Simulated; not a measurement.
Md V, 97 electrons, occupied as [Rn] 5f11 (the NIST ground configuration). All-electron calculation, Dirac Kohn-Sham, PBE, spin-unpolarised, spherical densities, finite nucleus; open shells are shared between the two j in proportion to 2j + 1; Fermi nuclear charge, rms radius 5.89 fm (estimated from 0.836 A^(1/3) + 0.57 fm). Program: a radial shooting solver on a logarithmic mesh with Libxc functionals.

Spin-orbit splittings of the eigenvalues, e(l+1/2) - e(l-1/2), with zeta = 2 splitting/(2l+1) and mean radii in bohr:

2p: occ. 6; splitting (eV) 6158; zeta (eV) 4105; <r> j=l-1/2 0.03877; <r> j=l+1/2 0.05031
3p: occ. 6; splitting (eV) 1453; zeta (eV) 968.8; <r> j=l-1/2 0.1188; <r> j=l+1/2 0.1394
3d: occ. 10; splitting (eV) 277.0; zeta (eV) 110.8; <r> j=l-1/2 0.1196; <r> j=l+1/2 0.1255
4p: occ. 6; splitting (eV) 396.3; zeta (eV) 264.2; <r> j=l-1/2 0.2712; <r> j=l+1/2 0.3103
4d: occ. 10; splitting (eV) 69.95; zeta (eV) 27.98; <r> j=l-1/2 0.3037; <r> j=l+1/2 0.3148
4f: occ. 14; splitting (eV) 19.55; zeta (eV) 5.586; <r> j=l-1/2 0.2970; <r> j=l+1/2 0.3023
5p: occ. 6; splitting (eV) 103.7; zeta (eV) 69.14; <r> j=l-1/2 0.5721; <r> j=l+1/2 0.6535
5d: occ. 10; splitting (eV) 15.37; zeta (eV) 6.150; <r> j=l-1/2 0.7112; <r> j=l+1/2 0.7385
5f: occ. 11; splitting (eV) 2.393; zeta (eV) 0.6838; <r> j=l-1/2 0.9870; <r> j=l+1/2 1.013
6p: occ. 6; splitting (eV) 17.79; zeta (eV) 11.86; <r> j=l-1/2 1.319; <r> j=l+1/2 1.548

Cost: the calculation behind this took 0.19 s on one thread (processor not recorded).
